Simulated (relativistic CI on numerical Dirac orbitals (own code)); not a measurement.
**Mc LXXXVI: q coefficients and field-shift factors**

Computed by Dirac-Coulomb-Breit CI, separate exchange-only KLI orbitals for each configuration, derivatives by finite differences, unscaled Slater integrals, QED left out (own radial code, finite nucleus).

Configurations in the expansion (outside the closed core [Ar] 3d10): 4s², 4s4p, 4p², 4s4d, 4s4f, 4d², 4f², 4p4d. Levels of other configurations are missing.

With x = (α/α₀)² − 1 an excitation energy changes as ω = ω₀ + qx; K = 2q/ω₀ is the relative enhancement. Terms are leading LS components, so labels can repeat. The field-shift factor is F = δν/δ⟨r²⟩ for the transition from the lowest level.

Lowest level 4s² ¹S0.

| Level | ω₀ (cm⁻¹) | q (cm⁻¹) | F (GHz/fm²) |
| --- | --- | --- | --- |
| 4s4p ³P°0 | 1599447 | 45730 | -120000 |
| 4s4p ³P°1 | 1732853 | 85990 | -120000 |
| 4p² ³P0 | 3621728 | 215300 | -241000 |
| 4s4p ³P°2 | 10830945 | 1.693e+07 | -161000 |
| 4s4p ¹P°1 | 11072108 | 1.686e+07 | -161000 |
| 4p² ³P1 | 12729719 | 1.7e+07 | -282000 |
| 4p² ¹D2 | 12745954 | 1.699e+07 | -276000 |
| 4s4d ³D1 | 13376411 | 1.716e+07 | -160000 |
| 4s4d ³D2 | 13468859 | 1.715e+07 | -165000 |
| 4s4d ³D3 | 14972807 | 1.89e+07 | -160000 |
| 4p4d ³F°2 | 15059275 | 1.726e+07 | -281000 |
| 4s4d ¹D2 | 15099159 | 1.889e+07 | -161000 |
| 4p4d ³D°1 | 15337238 | 1.725e+07 | -281000 |

At this charge energies of transitions that change n are usually good to better than 1 %, and those within a shell (Δn = 0) to a few per cent.

Task: Which transition from the lowest level has the largest |K|?

Result: 4s4p ³P°2 at 10830945 cm⁻¹, K = 3.13.
